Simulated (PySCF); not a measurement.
All values below come from PBE0-D3(BJ)/def2-TZVP (PySCF). All species are isolated molecules in the gas phase. One relaxed conformer stands for a flexible species; it need not be the lowest. Excitations are Tamm–Dancoff values on a coarser integration grid. The basis has no diffuse functions, so Rydberg states are missing or too high.

Reference species (SMILES): `C=[SiH]CC` (C–Si–C–C torsion 0°) (neutral, multiplicity 1).

* **S1 excitation (TDA)**: 5.70 eV
* **T1 excitation (TDA)**: 2.83 eV
* **S1 oscillator strength**: 0.324
* **S1–T1 gap (TDA)**: 2.87 eV

Changed species: `C=[Si](C)C`.

### Question
Give the shifts of the S1 excitation (TDA), T1 excitation (TDA), S1 oscillator strength and S1–T1 gap (TDA).

### Answer
the S1 excitation (TDA) drops by 0.24 eV, to 5.46 eV; the T1 excitation (TDA) increases by 0.23 eV, to 3.06 eV; the S1 oscillator strength falls by 0.281, to 0.043; the S1–T1 gap (TDA) decreases by 0.47 eV, to 2.40 eV.
